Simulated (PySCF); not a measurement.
C₄H₁₀N, SMILES [CH2]C(C)(C)N, multiplicity 2.

Geometry optimised at B3LYP-D3(BJ)/def2-SVP. The isomer is the one that the SMILES or the coordinates give; other isomers of the formula were not compared. One conformer was computed; it need not be the lowest.

These are B3LYP-D3(BJ)/def2-SVP (PySCF) values and carry that method's errors.

Frequencies are harmonic and unscaled.

**Question.** Estimate the vibrational spectrum. (An estimate is asked for; the answer gives what the named calculation found.)

**Answer.** 
| mode | ν (cm⁻¹) | IR (km/mol) | moving atoms (share of kinetic energy) |
|---|---|---|---|
| 1 | 203 | 0.7 | H 100 % |
| 2 | 250 | 1.7 | H 98 % |
| 3 | 281 | 0.3 | H 95 % |
| 4 | 314 | 27.0 | H 88 %, C 11 % |
| 5 | 320 | 4.0 | H 48 %, C 32 %, N 20 % |
| 6 | 351 | 7.9 | H 45 %, C 40 %, N 15 % |
| 7 | 393 | 8.9 | H 52 %, C 37 %, N 12 % |
| 8 | 445 | 1.9 | C 46 %, H 37 %, N 17 % |
| 9 | 452 | 8.8 | H 41 %, C 41 %, N 17 % |
| 10 | 566 | 54.9 | C 49 %, H 48 % |
| 11 | 768 | 2.3 | C 59 %, N 21 %, H 20 % |
| 12 | 867 | 109.0 | H 50 %, N 31 %, C 19 % |
| 13 | 911 | 0.0 | H 63 %, C 37 % |
| 14 | 935 | 41.8 | H 59 %, C 32 %, N 9 % |
| 15 | 949 | 0.5 | H 75 %, C 24 % |
| 16 | 1000 | 1.0 | H 76 %, C 24 % |
| 17 | 1005 | 6.8 | H 58 %, C 36 % |
| 18 | 1113 | 0.5 | H 70 %, C 25 % |
| 19 | 1181 | 10.8 | C 61 %, H 36 % |
| 20 | 1271 | 21.7 | C 68 %, H 30 % |
| 21 | 1336 | 0.1 | H 58 %, C 38 % |
| 22 | 1389 | 8.2 | H 63 %, C 37 % |
| 23 | 1394 | 9.8 | H 77 %, C 23 % |
| 24 | 1435 | 1.7 | H 84 %, C 16 % |
| 25 | 1455 | 0.9 | H 95 % |
| 26 | 1459 | 0.9 | H 94 % |
| 27 | 1468 | 2.5 | H 94 % |
| 28 | 1481 | 7.3 | H 94 % |
| 29 | 1628 | 21.9 | H 91 % |
| 30 | 3025 | 36.7 | H 97 % |
| 31 | 3029 | 3.6 | H 97 % |
| 32 | 3105 | 14.1 | H 91 %, C 9 % |
| 33 | 3107 | 36.3 | H 91 %, C 9 % |
| 34 | 3118 | 14.4 | H 95 % |
| 35 | 3126 | 0.0 | H 90 %, C 10 % |
| 36 | 3131 | 28.2 | H 90 %, C 10 % |
| 37 | 3231 | 14.0 | H 89 %, C 11 % |
| 38 | 3462 | 0.6 | H 96 % |
| 39 | 3541 | 0.0 | H 92 %, N 8 % |
